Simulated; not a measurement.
A set of 12 reactions (redistribution), with CCSD(T)/CBS values in kJ/mol:

```
                                                                                                                     reaction      ΔE
`[GeH3][SiH2][GeH3]` + `[SiH3][SiH2][SiH2][SiH2][SiH2][SiH3]` → `[SiH3][SiH2][SiH2][SiH2][GeH3]` + `[SiH3][SiH2][SiH2][GeH3]`    -0.1
                                              `[AlH2][SiH2][GeH3]` + `F[CH2][SnH3]` → `[AlH2][SiH2][CH2][SnH3]` + `[F][GeH3]`  -164.7
                                            `C[O][In]([CH3])[F]` + `N[SiH]([SeH])Br` → `[CH3][In]([F])[SeH]` + `CO[SiH](N)Br`  -127.3
                                                   `C[NH][AlH2]` + `N[SiH2][SiH](O)S` → `C[NH][AlH][NH2]` + `O[SiH]([SiH3])S`   -46.9
                                                            `C[O][GaH][OH]` + `C=NC[SiH3]` → `C=N[CH2][GaH][OH]` + `CO[SiH3]`   -27.1
                                                `[NH2][SnH2][Br]` + `CO[SiH2]C[SiH3]` → `C[O][SnH2][NH2]` + `[SiH3]C[SiH2]Br`    78.5
            `[F][SnH]([SiH3])[Cl]` + `CC[N](C)[Ge]([Cl])([Cl])[Cl]` → `CC[N](C)[SnH]([F])[Cl]` + `[SiH3][Ge]([Cl])([Cl])[Cl]`    17.8
                                                                  `C[O][Cd][F]` + `CC[SiH2]P` → `C[CH2][Cd][F]` + `CO[SiH2]P`   -90.9
                                                      `C[B]([GeH3])[SeH]` + `C[SiH2]C=N` → `C[B](C)[GeH3]` + `N=C[SiH2][SeH]`    25.8
                                                              `N[SiH](N)[GeH3]` + `N[SiH2]S` → `S[SiH2][GeH3]` + `N[SiH](N)N`   -24.8
                                          `[CH3][GeH2][C]#N` + `[CH3][In]([F])[I]` → `[CH3][GeH2][I]` + `[CH3][In]([F])[C]#N`    53.9
                                                                                  `NB(N)N` + `COB(F)F` → `COB(N)N` + `NB(F)F`   -18.8
```

Isolated molecules relaxed with PBE0-D4/def2-TZVP; ΔE leaves out vibrations. CCSD(T)/CBS is the MP2 limit (def2-TZVPP, def2-QZVPP) plus CCSD(T) − MP2 in def2-TZVPP, frozen cores. This one scheme is used for every species. Functionals use def2-TZVPP. B3LYP here is the variant with VWN-RPA as its local correlation; programs differ in this. Elements past krypton have def2 core potentials. For Br, Cd, Ga, Ge, I, In, Se, Sn outer-core shells are correlated without core-valence functions, which leaves a few kJ/mol of doubt a bond. Scalar relativity is left out up to krypton. One conformer a species, not always the lowest. Close contacts that the SMILES don't draw, and that count in the energies: H···Al 1.96 Å in `[AlH2][SiH2][CH2][SnH3]`.

Problem. Give the mean, mean absolute and largest difference (level minus CCSD(T)/CBS, kJ/mol) for: PBE-D4, r2SCAN-D4, ωB97X-V, B2PLYP, PBE, r2SCAN, B3LYP, MP2/def2-TZVPP, SCS-MP2/def2-TZVPP, HF/def2-QZVPP, MP2/def2-QZVPP, SCS-MP2/def2-QZVPP, MP2/CBS(def2), CCSD/CBS(def2). (Best estimate.)

Solution. The program gave:
```tsv
level	mean	mean absolute	largest
PBE-D4	3.4	5.0	19.4
r2SCAN-D4	1.2	2.3	8.3
ωB97X-V	1.7	3.8	9.8
B2PLYP	0.9	3.1	11.1
PBE	3.6	5.1	26.1
r2SCAN	1.2	2.3	9.9
B3LYP	1.9	5.1	27.2
MP2/def2-TZVPP	-1.5	4.3	-13.2
SCS-MP2/def2-TZVPP	-0.7	3.1	-7.8
HF/def2-QZVPP	0.8	8.7	-28.0
MP2/def2-QZVPP	-1.9	3.0	-16.3
SCS-MP2/def2-QZVPP	-0.9	2.3	-9.6
MP2/CBS(def2)	-2.0	2.9	-16.5
CCSD/CBS(def2)	-0.1	1.7	-4.2
```

The largest T1 diagnostic in the set is 0.018, for `C[O][Cd][F]` (customary mark 0.02).

CCSD(T)/CBS is a level of theory with its own doubt, and the functionals carry their triple-zeta basis error, so these figures describe this set and don't rank the functionals.

Wall-clock times of runs on species here (5 to 20 atoms): PBE-D4/def2-TZVPP single point (48 runs), 1 to 13 s each on 2 to 8 threads, plus one NVIDIA H100 GPU for 5 of the runs; r2SCAN-D4/def2-TZVPP single point (48 runs), 1.6 to 13 s each on 2 to 8 threads, plus one NVIDIA H100 GPU for 5 of the runs; wB97X-V/def2-TZVPP single point (48 runs), 2.5 to 21 s each on 2 to 8 threads, plus one NVIDIA H100 GPU for 5 of the runs; PBE0-D4/def2-TZVP relaxation (48 runs), 5.5 s to 2.4 min each on 2 to 8 threads, plus one NVIDIA H100 GPU for 7 of the runs; CCSD(T)/def2-QZVPP single point (3 runs), 22 to 30 s each on one NVIDIA H100 GPU, with 2 threads; PBE0-D4/def2-TZVP vibrational analysis (35 runs), 36 s to 4.8 min each on 2 to 8 threads, plus one NVIDIA H100 GPU for 3 of the runs. They ran on various AMD EPYC, Arm Neoverse and Intel Xeon processors (where recorded). Some hosts and some GPUs were shared with other jobs. The program was a development build.
